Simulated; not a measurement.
Computed with an electronic-structure code on PBE0-D4/def2-TZVP structures; ΔE is electronic, products minus reactants. CCSD(T)/CBS is the MP2 limit (def2-TZVPP, def2-QZVPP) plus CCSD(T) − MP2 in def2-TZVPP, frozen cores. DFT in def2-TZVPP. B3LYP here is the variant with VWN-RPA as its local correlation; programs differ in this. For Se outer-core shells are correlated without core-valence functions, which leaves a few kJ/mol of doubt a bond. Scalar relativity is left out up to krypton. One conformer a species, not always the lowest.

Consider the substitution at a C–C bond: `CC1=NC1C` + `NC=[Se]` → `CNC=[Se]` + `CC1C=N1`.

(1) Is it downhill or uphill in electronic energy at CCSD(T)/CBS, and by how much? (An estimate is asked.)

(2) What do these levels give: B3LYP-D4, ωB97X-V, ωB97M-V, B2PLYP, PBE, r2SCAN, PBE0, B3LYP, CCSD(T)/def2-TZVPP, MP2/def2-QZVPP, MP2/CBS(def2), CCSD/CBS(def2)? (Estimate.)

Largest T1 diagnostic among the species: 0.017.

Results:

(1) Computed: Uphill: ΔE = +11.1 kcal/mol.

(2) Computed: B3LYP-D4 12.2, ωB97X-V 11.7, ωB97M-V 11.9, B2PLYP 12.2, PBE 12.8, r2SCAN 12.8, PBE0 12.9, B3LYP 12.7, CCSD(T)/def2-TZVPP 11.2, MP2/def2-QZVPP 11.4, MP2/CBS(def2) 11.4, CCSD/CBS(def2) 11.3 kcal/mol.

In def2-TZVPP, CCSD(T) changes the Hartree–Fock value by −1.8 kcal/mol (the triples alone add −0.2 kcal/mol) and MP2 changes it by −1.5 kcal/mol.

Wall times of runs on species here (6 to 12 atoms): PBE0-D4/def2-TZVPP single point (4 runs), 2 to 2.6 s each on 2 to 4 threads; PBE0-D4/def2-TZVP vibrational analysis (2 runs), 59 to 97 s each on 2 threads. They ran on various Arm Neoverse and Intel Xeon processors. The hosts were shared, and the program was a development build.
